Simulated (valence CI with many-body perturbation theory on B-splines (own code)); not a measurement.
## Fr XV: E2, M1 decay

Calculated by configuration interaction combined with many-body perturbation theory (CI+MBPT): five valence electrons over a frozen Dirac-Fock core [Xe] 4f14, radial functions for each j: 7 s, 7 p, 8 d, 6 f, 4 g, 1 h, with the one-electron correlation potential Σ1, the two-electron term Σ2, the three-electron term Σ3, Breit, model QED; selected CI, second order for the rest (own B-spline code, finite nucleus).

No measured spectrum was set against this ion. As an estimate, terms of the open shell hold to 2 to 4 % of their energy, and close levels can change places. Among the levels kept, up to 310 cm⁻¹ of a level comes from second order outside the variational space, and about a tenth of that is noise between levels of different J, which matters for small intervals. The list stops below the first excitations out of the core. Only levels of the ground parity were solved; by the run's estimate the other parity begins above the list, which can be wrong where configurations are misplaced.

Lines 1 to 50 of 120 in falling wavelength, among levels below 62.090 eV, chosen from the decays that carry over 1 % of a level's rate. Wavelengths and rates use the calculated energies, so an error of 2000 cm⁻¹ moves a line at 10950 Å by 22 % and its rate by three times that or more. Electric multipoles are in the length gauge, E1 and E2 with the static RPA response of the core. Weak lines are less certain than strong ones. Lines between different terms over intervals too small for the method are left out, as are lines whose strength nearly cancels. Where a level lies close to another of its J and parity, the split of strength between their lines is uncertain. Branching is blank where the lifetime is uncertain.

Levels are named by their leading jj configuration (3d3/2^4 stands for four electrons in 3d with j = 3/2), which in mixed levels can hold well under half, so a name can repeat and another be missing. Letters in brackets count levels of one name in rising energy.

```csv
λ vac (Å),Upper,Lower,Type,A (s⁻¹),Branch %
25320,(5d3/2^3 5d5/2^2) J=11/2,(5d3/2^3 5d5/2^2) J=7/2 [a],E2,1.90e-07,
21200,(5d3/2^3 5d5/2^2) J=9/2,(5d3/2^3 5d5/2^2) J=11/2,M1,1.28e+00,11.2
11540,(5d3/2^3 5d5/2^2) J=9/2,(5d3/2^3 5d5/2^2) J=7/2 [a],M1,9.28e+00,81.8
11500,(5d3/2^2 5d5/2^3) J=13/2,(5d3/2^2 5d5/2^3) J=11/2,M1,4.48e+00,1.5
10950,(5d3/2^3 5d5/2^2) J=7/2 [b],(5d3/2^3 5d5/2^2) J=5/2 [b],M1,6.97e+00,6.4
10700,(5d3/2^3 5d5/2^2) J=5/2 [b],(5d3/2^3 5d5/2^2) J=3/2 [a],M1,9.27e+00,2.0
8110,(5d3/2^3 5d5/2^2) J=1/2,(5d3/2^3 5d5/2^2) J=3/2 [a],M1,6.04e+01,97.2
5581,(5d3/2^3 5d5/2^2) J=7/2 [a],(5d3/2^3 5d5/2^2) J=5/2 [a],M1,7.71e+01,9.4
5466,(5d3/2^2 5d5/2^3) J=5/2 [b],(5d3/2^3 5d5/2^2) J=3/2 [b],M1,4.37e+01,1.8
5160,(5d3/2^2 5d5/2^3) J=3/2 [b],(5d3/2^2 5d5/2^3) J=3/2 [a],M1,1.77e+01,1.3
5083,(5d3/2^2 5d5/2^3) J=7/2 [b],(5d3/2^2 5d5/2^3) J=9/2 [a],M1,1.08e+01,1.3
4947,(5d3/2^3 5d5/2^2) J=7/2 [b],(5d3/2^3 5d5/2^2) J=7/2 [a],M1,2.71e+01,24.9
4933,(5d3/2^2 5d5/2^3) J=3/2 [a],(5d3/2^2 5d5/2^3) J=5/2 [a],M1,6.72e+01,1.5
4425,(5d3/2^2 5d5/2^3) J=9/2 [c],(5d3/2^2 5d5/2^3) J=7/2 [b],M1,1.26e+01,1.0
4321,(5d3/2^3 5d5/2^2) J=3/2 [b],(5d3/2^3 5d5/2^2) J=1/2,M1,1.96e+01,3.3
4063,(5d3/2^2 5d5/2^3) J=1/2 [b],(5d3/2^2 5d5/2^3) J=3/2 [a],M1,1.21e+02,4.1
4043,(5d3/2^2 5d5/2^3) J=9/2 [c],(5d3/2^2 5d5/2^3) J=9/2 [b],M1,1.34e+02,10.7
3979,(5d3/2^2 5d5/2^3) J=7/2 [b],(5d3/2^2 5d5/2^3) J=7/2 [a],M1,5.14e+01,6.1
3827,(5d3/2^3 5d5/2^2) J=3/2 [b],(5d3/2^3 5d5/2^2) J=5/2 [b],M1,4.67e+01,7.9
3684,(5d3/2^2 5d5/2^3) J=9/2 [a],(5d3/2^3 5d5/2^2) J=7/2 [b],M1,1.51e+02,11.5
3448,(5d3/2^3 5d5/2^2) J=5/2 [b],(5d3/2^3 5d5/2^2) J=5/2 [a],M1,4.38e+02,95.6
3245,(5d3/2^2 5d5/2^3) J=7/2 [a],(5d3/2^3 5d5/2^2) J=5/2 [b],M1,3.10e+02,16.2
3182,(5d3/2^2 5d5/2^3) J=5/2 [c],(5d3/2^3 5d5/2^2) J=3/2 [b],M1,3.76e+02,11.9
3064,(5d3/2^3 5d5/2^2) J=5/2 [a],(5d3/2^4 5d5/2) J=5/2,M1,1.34e+03,100.0
3025,(5d3/2^2 5d5/2^3) J=5/2 [a],(5d3/2^3 5d5/2^2) J=7/2 [a],M1,3.29e+02,8.2
3009,(5d3/2^2 5d5/2^3) J=7/2 [a],(5d3/2^3 5d5/2^2) J=9/2,M1,4.58e+02,24.0
2878,(5d3/2 5d5/2^4) J=7/2 [a],(5d3/2^2 5d5/2^3) J=5/2 [c],M1,2.50e+02,4.7
2833,(5d3/2^2 5d5/2^3) J=5/2 [b],(5d3/2^3 5d5/2^2) J=7/2 [b],M1,2.28e+02,9.6
2829,(5d3/2^2 5d5/2^3) J=1/2 [a],(5d3/2^3 5d5/2^2) J=1/2,M1,9.46e+02,39.1
2819,(5d3/2^3 5d5/2^2) J=3/2 [b],(5d3/2^3 5d5/2^2) J=3/2 [a],M1,1.10e+02,18.5
2817,(5d3/2^2 5d5/2^3) J=3/2 [b],(5d3/2^3 5d5/2^2) J=3/2 [b],M1,1.42e+01,1.0
2811,(5d3/2^2 5d5/2^3) J=5/2 [c],(5d3/2^2 5d5/2^3) J=5/2 [a],M1,3.23e+01,1.0
2772,(5d3/2^2 5d5/2^3) J=11/2,(5d3/2^3 5d5/2^2) J=9/2,M1,2.07e+02,15.1
2647,(5d3/2 5d5/2^4) J=5/2 [a],(5d3/2^2 5d5/2^3) J=3/2 [a],M1,3.81e+02,4.9
2598,(5d3/2 5d5/2^4) J=7/2 [a],(5d3/2^2 5d5/2^3) J=9/2 [b],M1,2.82e+02,5.3
2555,(5d3/2 5d5/2^4) J=3/2 [a],(5d3/2^2 5d5/2^3) J=5/2 [c],M1,1.03e+02,1.8
2547,(5d3/2^2 5d5/2^3) J=3/2 [a],(5d3/2^3 5d5/2^2) J=1/2,M1,1.32e+02,2.8
2522,(5d3/2^2 5d5/2^3) J=3/2 [b],(5d3/2^2 5d5/2^3) J=5/2 [a],M1,1.15e+02,8.5
2451,(5d3/2^2 5d5/2^3) J=11/2,(5d3/2^3 5d5/2^2) J=11/2,M1,1.16e+03,84.9
2387,(5d3/2^2 5d5/2^3) J=7/2 [a],(5d3/2^3 5d5/2^2) J=7/2 [a],M1,6.76e+02,35.4
2367,(5d3/2^2 5d5/2^3) J=3/2 [a],(5d3/2^3 5d5/2^2) J=5/2 [b],M1,5.47e+02,11.8
2325,(5d3/2 5d5/2^4) J=11/2,(5d3/2^2 5d5/2^3) J=9/2 [b],M1,3.05e+02,6.6
2304,(5d3/2^2 5d5/2^3) J=9/2 [a],(5d3/2^3 5d5/2^2) J=11/2,M1,4.59e+02,34.9
2251,(5d3/2^2 5d5/2^3) J=5/2 [b],(5d3/2^3 5d5/2^2) J=5/2 [b],M1,1.10e+03,46.6
2238,(5d3/2^2 5d5/2^3) J=9/2 [b],(5d3/2^3 5d5/2^2) J=7/2 [b],M1,2.55e+02,7.5
2228,(5d3/2^2 5d5/2^3) J=9/2 [c],(5d3/2^2 5d5/2^3) J=11/2,M1,3.53e+01,2.8
2192,(5d3/2^2 5d5/2^3) J=7/2 [c],(5d3/2^2 5d5/2^3) J=5/2 [a],M1,4.33e+01,2.1
2136,(5d3/2^2 5d5/2^3) J=7/2 [b],(5d3/2^3 5d5/2^2) J=7/2 [b],M1,2.34e+02,27.5
2112,(5d3/2^2 5d5/2^3) J=9/2 [a],(5d3/2^3 5d5/2^2) J=7/2 [a],M1,6.92e+02,52.6
2097,(5d3/2^2 5d5/2^3) J=1/2 [a],(5d3/2^3 5d5/2^2) J=3/2 [a],M1,1.45e+03,59.9
```

The run behind this took 9.7 min of wall time on one thread of Arm Neoverse V1. The host was shared with other jobs, which can slow a run.
